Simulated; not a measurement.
Values are calculated unless marked as measured or tabulated.
Task: Db4+, 101 electrons, occupied as [Rn] 5f14 6d1 (the NIST ground configuration). Level of theory: Dirac Kohn-Sham, BP86, spin-unpolarised, spherical densities, finite nucleus; open shells fill j = l - 1/2 first; Fermi nuclear charge, rms radius 5.96 fm (estimated from 0.836 A^(1/3) + 0.57 fm) (a radial shooting solver on a logarithmic mesh with Libxc functionals).

Spin-orbit splittings of the eigenvalues, e(l+1/2) - e(l-1/2), with zeta = 2 splitting/(2l+1) and mean radii in bohr:

shell  occ.  splitting (eV)  zeta (eV)  <r> j=l-1/2  <r> j=l+1/2
2p        6            7574       5049      0.03592      0.04809
3p        6            1804       1203       0.1111       0.1328
3d       10           332.0      132.8       0.1136       0.1197
4p        6           500.2      333.5       0.2531       0.2937
4d       10           85.91      34.36       0.2861       0.2974
4f       14           24.53      7.010       0.2781       0.2834
5p        6           135.2      90.14       0.5284       0.6119
5d       10               ?          ?       0.6598       0.6871
5f       14           3.358     0.9594       0.8820       0.9067
6p        6           23.33      15.55        1.210        1.450
6d        1           1.901     0.7605        1.899        1.986
7p        0           4.368      2.912        2.830        3.269

Estimate the 5d splitting.

Result: 19.70 eV (zeta = 7.879 eV).

Time and hardware: the run behind this took 0.24 s of wall time on one thread (processor not recorded).
